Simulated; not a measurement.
The program was given this input:
Input:
```yaml
crystal:
  periodic: [false, false, false]
  atoms:
    - {symbol: Cl, position_ang: [2.91864049, -1.07438102, -0.35666217]}
    - {symbol: Si, position_ang: [1.63398962, 0.38433247, -0.41856512]}
    - {symbol: Si, position_ang: [-0.72661439, 0.20053712, 0.10363308]}
    - {symbol: Cl, position_ang: [-0.83600653, -0.38331981, 2.01377507]}
    - {symbol: Cl, position_ang: [-1.48067734, -1.15103895, -1.16368360]}
    - {symbol: Cl, position_ang: [-1.47930803, 2.02886454, -0.18581842]}
    - {symbol: H, position_ang: [2.50058621, 2.31239113, -1.02122248]}
basis:
  gaussian:
    orbitals: STO-3G
hamiltonian:
  xc: pbe0
total_charge: 1
scf: {lower_state_search: standard}
magnetization: {spin_polarized: true}
```

Question: What does this run give for the number of basis functions, total energy?

Answer: 
| Item | Value |
|---|---|
| number of basis functions | 55 |
| total energy | -2392.6703 Eh |
